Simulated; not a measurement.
Reaction (redistribution): `[CH3][Zr]([CH3])([F])[F]` + `C[N](C)[In]([F])[SH]` → `C[N](C)[Zr]([CH3])([CH3])[F]` + `[F][In]([F])[SH]`

Gas-phase electronic energies from the program, PBE0-D4/def2-TZVP geometries. CCSD(T)/CBS is the MP2 limit (def2-TZVPP, def2-QZVPP) plus CCSD(T) − MP2 in def2-TZVPP, frozen cores. Elements past krypton have def2 core potentials. For In, Zr outer-core shells are correlated without core-valence functions, which leaves a few kJ/mol of doubt a bond. One conformer a species, not always the lowest.

```tsv
species	MP2/CBS(def2) energy (Eh)
`[CH3][Zr]([CH3])([F])[F]`	-326.38275
`C[N](C)[In]([F])[SH]`	-822.37590
`C[N](C)[Zr]([CH3])([CH3])[F]`	-360.90527
`[F][In]([F])[SH]`	-787.82630
```

Work out ΔE.

ΔE = (-360.90527) + (-787.82630) − (-326.38275) − (-822.37590) = 0.02708 Eh = +0.74 eV. CCSD(T)/CBS gives +0.73 eV.

Largest T1 diagnostic among the species: 0.016.

In def2-TZVPP, CCSD(T) changes the Hartree–Fock value by −0.07 eV (the triples alone add −0.03 eV) and MP2 changes it by −0.07 eV. The D4 term adds −0.06 eV with B3LYP and −0.04 eV with PBE0; it sums over pairs of atoms, weighted by their polarisabilities, and B3LYP, whose exchange is more repulsive, gets the larger term.

B3LYP here is the variant with VWN-RPA as its local correlation; programs differ in this.

Wall times of runs on species here (5 to 19 atoms): PBE0-D4/def2-TZVPP single point (4 runs), 1.4 to 11 s each on 2 to 4 threads, plus one NVIDIA H100 GPU for 2 of the runs; PBE0-D4/def2-TZVP vibrational analysis (2 runs), 33 s to 2.1 min each on 4 threads. They ran on AMD EPYC 7R13 or Arm Neoverse V2 (where recorded). Some hosts and some GPUs were shared, and the program was a development build.
